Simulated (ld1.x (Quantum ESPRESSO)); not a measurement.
# Pseudopotential generation for In: ultrasoft, PBE, scalar-relativistic.

* Element: indium
* Generator: ld1.x (Quantum ESPRESSO) 7.5
* Type: ultrasoft
* Functional: PBE
* Relativity: scalar-relativistic
* Frozen core: [Ar] 3d10
* Valence charge: 21
* Reference configuration: 4s2 4p6 4d10 5s2 5p0 (charge +1)
* Partial waves: 4s (bound): rcut 1.35, rcutus 1.45 bohr; 5s (bound): rcut 1.35, rcutus 1.45 bohr; 4p (bound): rcut 1.20, rcutus 1.30 bohr; 5p (bound, empty): rcut 1.20, rcutus 1.30 bohr; 4d (bound): rcut 1.55, rcutus 1.75 bohr; 4d channel at -1.15 Ry: rcut 1.55, rcutus 1.75 bohr
* Local potential: all-electron potential smoothed inside 1.15 bohr (lloc = -2)
* Core correction: Bessel-smoothed model core inside 0.90 bohr
* Augmentation charge: PSQ, inside the norm-conserving radii

What the tests gave:

| Property | Result |
| --- | --- |
| Configuration tests | test run stopped at test 1 of 7 (negative rho) |
| Lowest eigenvalue of the overlap operator | -0.25 (p channel); it is negative, so in a basis up to 400 Ry S is not positive definite and the file is unfit for use |
| Density cutoff estimated by the generator | 487 Ry |

The ghost test of this file was not conclusive. Its overlap operator is not positive definite in a basis up to 400 Ry (lowest eigenvalue p -0.25), so the file is unfit for use: the generalised eigenproblem breaks down once the basis is large enough, and its test numbers describe a broken file.

Generation and tests took about 1.2 s on one core of a shared server CPU.
